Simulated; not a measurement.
Stepwise reaction of `C[Si](F)([SiH3])[SiH3]` with hydrogen fluoride, as a gas-phase model of exchange steps in deposition or etching. ΔE in kJ/mol.

Computed with an electronic-structure code on PBE0-D4/def2-TZVP structures; ΔE is electronic, products minus reactants. CBS: MP2 limit from def2 TZ/QZ plus the TZ coupled-cluster correction, frozen cores. This one scheme is used for every species. DFT in def2-TZVPP. B3LYP here is the variant with VWN-RPA as its local correlation; programs differ in this.

| step | reaction | PBE-D4 | B3LYP-D4 | ωB97M-V | CCSD(T)/CBS |
| --- | --- | --- | --- | --- | --- |
| 2 | `C[Si](F)(F)[SiH3]` + H–F → `C[Si](F)(F)F` + SiH₄ | -149.4 | -172.3 | -179.8 | -173.2 |

Give the row of step 1, `C[Si](F)([SiH3])[SiH3]` + H–F → `C[Si](F)(F)[SiH3]` + SiH₄. (Best estimate.)

The program gave:
```
step                                                     reaction  PBE-D4  B3LYP-D4  ωB97M-V  CCSD(T)/CBS
   1  `C[Si](F)([SiH3])[SiH3]` + H–F → `C[Si](F)(F)[SiH3]` + SiH₄  -136.3    -159.9   -165.9       -156.8
```

By hand: ΔE of the 2 steps together at CCSD(T)/CBS.

(-156.8) + (-173.2) = -330.0 kJ/mol, or -165.0 kJ/mol a step.

In ΔE each step is lower than the one before. All are downhill at CCSD(T)/CBS. PBE-D4 differs from CCSD(T)/CBS by 20.5 to 23.8 kJ/mol a step. Isolated molecules leave out the surface, adducts and barriers. Largest T1 diagnostic: 0.013.

Wall times of runs on species here (2 to 14 atoms): PBE-D4/def2-TZVPP single point (5 runs), 0.2 to 3.8 s each on 2 to 4 threads, plus one NVIDIA H100 GPU for one of the runs; PBE0-D4/def2-TZVP vibrational analysis (4 runs), 1.2 s to 2.3 min each on 2 to 4 threads. They ran on AMD EPYC 7R13 or Arm Neoverse V1 (where recorded). Some hosts and some GPUs were shared with other jobs. The program was a development build.
